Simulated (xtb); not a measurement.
C$_{2}$H$_{7}$N, charge +1, doublet, geometry from GFN2-xTB (a state made from the parent by changing its charge; the spin is typed, not shown lowest).

Input for xtb:
```
$ xtb mol.xyz --gfn 2 --chrg 1 --uhf 1 --grad --json

# file mol.xyz
10

C      1.16462032     0.49450601     0.01295376
C      0.05101631    -0.49634506    -0.14504533
N     -1.22392597    -0.02923642     0.12425339
H      2.12232609     0.03717846    -0.21925933
H      1.02729538     1.35887726    -0.64090065
H      1.20823305     0.88895655     1.03080842
H      0.25043837    -1.41179642     0.46113189
H      0.07477930    -0.95558498    -1.16180745
H     -2.03205693    -0.63143980     0.04244100
H     -1.37735325     0.92949821     0.41036181
```

Question: What does this run give for the partial charges in atom order, total energy?

Answer: 
| Quantity | Value |
|---|---|
| partial charges in atom order | C1 -0.15, C2 0.01, N3 -0.13, H4 0.11, H5 0.13, H6 0.13, H7 0.20, H8 0.20, H9 0.24, H10 0.25 |
| total energy | -10.2596 Eh |
